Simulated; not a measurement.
Born–Oppenheimer molecular dynamics of AlBrH₆Si (9 atoms, charge 0, multiplicity 1). It starts at the highest image of a converged band. Of that band: Neighbouring images differ by up to 1.2 eV, so the band resolves the path poorly. A vibrational analysis at the climbing image gives one clearly imaginary mode, 381i cm⁻¹: a first-order saddle point.

Level of theory: RKS B3LYP/def2-SVP.

| Item | Value |
| --- | --- |
| ensemble | NVE (velocity Verlet) |
| time step | 0.5 fs |
| steps asked | 200 |
| starting velocities drawn for | 100 K |
| seed | 11533 |

First frame:

```xyz
9
Properties=species:S:1:pos:R:3
Al -1.104 -0.308 -0.715
Br 0.690 0.616 -2.520
H -1.235 -1.831 -1.099
H -2.252 0.773 -0.744
H 0.738 0.393 -0.963
Si 0.586 0.070 1.163
H 1.982 -0.434 0.999
H 0.651 1.482 1.644
H -0.057 -0.761 2.235
```

Problem. What does the run give?

Solution. All steps were run.

```yaml
steps_done: 200
time_covered: 100 fs
mean_temperature_over_the_second_half: 251 K
spread_of_the_potential_energy_over_the_second_half: 7.7 meV per atom
mean_potential_energy_of_the_second_half_above_the_start: -15.2 meV per atom
```

The conserved energy stayed within 0.019 meV per atom of its start (net change 0.01 meV per atom), so the integration is sound. The system heated up, since it started high on the potential surface and ran downhill. A run of 0.1 ps of so small a system gives no equilibrium averages. The orbitals stay closed-shell, which can raise the energy where a bond breaks towards radicals; this wasn't checked here.

Problem. What happens to the structure?

Solution. The step under study would form Al1–Si6, Br2–H5 and break Al1–Br2, H5–Si6. These pairs go: Al1–Si6 2.55 → 2.46 Å, Br2–H5 1.57 → 1.44 Å, Al1–Br2 2.71 → 3.09 Å, H5–Si6 2.16 → 4.36 Å. In the last frame they stand as after the step (other bonds may differ from the relaxed reactants and products). It ends as AlH5Si + BrH. Pairs count as bonded within 1.25 times the sum of covalent radii (0.12 Å more for H–H). The details hang on the random start.

Problem. How do temperature and energy run in time?

Solution. 
```
time (fs)  T (K)  potential energy less start (eV)  conserved less start (meV/atom)
      0.0    100                             0.000                             0.00
      8.0     49                             0.046                             0.01
     16.0     65                             0.032                             0.01
     24.0     67                             0.030                             0.01
     32.0     83                             0.016                             0.01
     40.0    107                            -0.007                             0.01
     48.0    175                            -0.068                             0.02
     56.0    342                            -0.219                             0.01
     64.0    341                            -0.218                             0.01
     72.0    280                            -0.163                             0.01
     80.0    187                            -0.078                             0.01
     88.0    194                            -0.085                             0.01
     96.0    146                            -0.041                             0.02
```

Time of the run: 5.9 min on 2 threads of Arm Neoverse V2, with other jobs on the host, peak memory 0.21 GiB.
